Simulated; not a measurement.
The numbers below are computed, except where a source is named.
Orbital eigenvalues (eV) of the curium ion Cm2+, [Rn] 5f8, at several levels of relativity; Dirac values are averaged over j with weights 2j + 1. Spin-unpolarised spherical Kohn-Sham, LDA (Slater exchange, Perdew-Wang correlation), point nucleus unless stated (finite: rms radius 5.8153 fm), a radial shooting solver on a logarithmic mesh with Libxc functionals. A level marked "c x" has the speed of light scaled by that factor and shares open shells by 2j + 1; other Dirac levels either fill j = l - 1/2 first or share by 2j + 1.

| shell | non-rel. | scalar-rel., finite nucleus | Dirac, 2j+1 shares | Dirac, c x 1.5 | change of magnitude, last against first (%) |
|---|---|---|---|---|---|
| 3p | -4619.0 | -5052.2 | -5136.5 | -4817.8 | +4.30 |
| 3d | -4069.4 | -4059.2 | -4043.0 | -4062.4 | -0.17 |
| 4s | -1271.6 | -1645.7 | -1641.5 | -1405.6 | +10.53 |
| 4p | -1134.2 | -1248.2 | -1271.0 | -1186.4 | +4.61 |
| 4d | -876.83 | -870.88 | -867.16 | -873.79 | -0.35 |
| 4f | -518.25 | -479.46 | -476.75 | -500.75 | -3.38 |
| 5s | -284.69 | -382.41 | -381.37 | -319.42 | +12.20 |
| 5p | -229.95 | -256.39 | -262.34 | -242.08 | +5.27 |
| 5d | -133.45 | -130.20 | -129.55 | -131.85 | -1.20 |
| 6s | -49.212 | -66.731 | -66.560 | -55.044 | +11.85 |
| 6p | -34.327 | -37.445 | -38.554 | -35.679 | +3.94 |
| 5f | -22.914 | -17.106 | -16.930 | -20.115 | -12.22 |

Run times: 4 timed runs behind this needed 0.13 to 0.21 s of wall time each, on one thread (processor not recorded).
